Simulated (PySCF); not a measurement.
Lowest empty level (eV) of eight silicon and germanium compounds: PBE beside HF, computed with PySCF for isolated molecules in the bases named; differences from unrounded values. The eight are the first of their class met in an unordered collection, after screening for sound electronic states; none was chosen by its value. Each molecule has one DFT geometry for both levels.

```
molecule                                                basis    HF    PBE  difference
-------------------------------------------------  ----------  ----  -----  ----------
silene (CH4Si), SMILES C=[SiH2]                    def2-TZVPD  1.77  -2.12       -3.90
C3H8GeO, SMILES C/C=C/[O][GeH3]                     def2-TZVP  3.31  -0.78       -4.09
Si(H)(PH2)3 (H₇P₃Si), SMILES P[SiH](P)P             def2-TZVP  2.63  -1.25       -3.88
C5H8Si, SMILES [C@@H]1(C#C)C[C@@H]1[SiH3]           def2-TZVP  3.47  -0.41       -3.88
CH7FO2Si2, SMILES F[SiH2][C@@H]([SiH2]O)O           def2-TZVP  2.51  -1.61       -4.12
Si(Br)(Me)(OH)2 (CH₅BrO₂Si), SMILES O[Si](O)(Br)C   def2-TZVP  3.33  -0.39       -3.71
SiFClBr₂, SMILES [Si](Br)(F)(Cl)Br                  def2-TZVP  2.53  -2.20       -4.73
C₃H₇NSi, SMILES C=C=CN[SiH3]                        def2-TZVP  2.97  -1.23       -4.21
```

PBE lies below HF in 8 and above it in 0 of the eight; the mean signed difference is -4.07 and the largest -4.73 eV.
